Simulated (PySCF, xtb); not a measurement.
In(Cl)2(OH)(OH2) (Cl2H3InO2), SMILES O.[OH][In]([Cl])[Cl] (of its parts, which are bonded in the computed structure), neutral, multiplicity 1. Other conformers were not sampled.

Harmonic wavenumbers (cm⁻¹) from GFN2-xTB in xtb at its own minimum, in rising order: 36, 76, 79, 104, 137, 151, 206, 236, 279, 324, 392, 414, 509, 699, 1453, 3472, 3519, 3668.

Problem. What does PySCF with PBE0-D3(BJ)/def2-SVP give at its own minimum? (Estimate from the structure and the level; the computed values follow.)

Solution. 76, 89, 93, 116, 206, 240, 310, 353, 392, 404, 572, 591, 772, 903, 1597, 3482, 3880, 3914. Paired by order, the mean absolute difference is 124 cm⁻¹ and the zero-point energies are 22.5 and 25.7 kcal/mol.
